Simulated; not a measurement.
The gradient vanishes at this geometry of Ge2H6O2, reached from a start meant as Ge2H6O2.

```xyz
10

O      1.0330    -0.0816    -0.8568
Ge     0.8114    -0.4319     0.9591
Ge    -1.5965     0.3372     1.1267
O     -1.2037     1.0658    -0.8384
H      1.8885     0.2917    -1.0768
H      1.9348     0.4216     1.6083
H      1.2506    -1.9070     1.1344
H     -1.8301     0.6746    -1.4546
H     -0.2838     0.6901    -1.0589
H     -2.0045    -1.0603     0.4570
```
Charge 0, spin multiplicity 1.

Question: Minimum or saddle, according to PBE0/def2-TZVP, restricted as run?

Answer: Minimum. Modes (cm⁻¹): 61, 193, 227, 267, 328, 352, 369, 442, 580, 589, 633, 649 (the lowest ones). Another start of this set ends 16.3 kcal/mol lower at this level (the intended structure, SMILES [OH][GeH2][GeH2][OH]; C1).
